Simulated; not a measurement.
No89+, configuration [Ne] 3s2 3p1. Calculated with a radial shooting solver on a logarithmic mesh with Libxc functionals: non-relativistic Kohn-Sham, TPSS, spin-polarised, spherical densities, point nucleus; open shells are filled with parallel spins first (spin-orbit coupling, left out, can overturn this in heavy ions); meta-GGA in the generalised Kohn-Sham scheme; relativity is left out, which matters for an element this heavy.

Unscreened Slater integrals over Kohn-Sham orbitals (eV). They are taken over the spin-up orbitals.

\begin{tabular}{lr}
integral & value \\ \hline
F0(3p,3p) & 184.79 \\
F2(3p,3p) & 92.854 \\
F0(3p,3s) & 178.19 \\
G1(3p,3s) & 111.77 \\
F0(3p,2p) & 242.47 \\
F2(3p,2p) & 64.966 \\
G0(3p,2p) & 25.185 \\
G2(3p,2p) & 28.409 \\
F0(3p,2s) & 233.15 \\
G1(3p,2s) & 20.964 \\
F0(3s,3s) & 172.96 \\
F0(3s,2p) & 226.19 \\
G1(3s,2p) & 24.174 \\
F0(3s,2s) & 219.85 \\
G0(3s,2s) & 19.134 \\
F0(2p,2p) & 482.10 \\
F2(2p,2p) & 232.12 \\
F0(2p,2s) & 432.96 \\
G1(2p,2s) & 238.60 \\
F0(2s,2s) & 402.97 \\
\end{tabular}

Derived for the open shells (J is the average intra-shell exchange parameter used in DFT+U). 3p: J = F2/5 = 18.57 eV.

Time and hardware: the run behind this needed 0.09 s of wall time on one thread (processor not recorded).
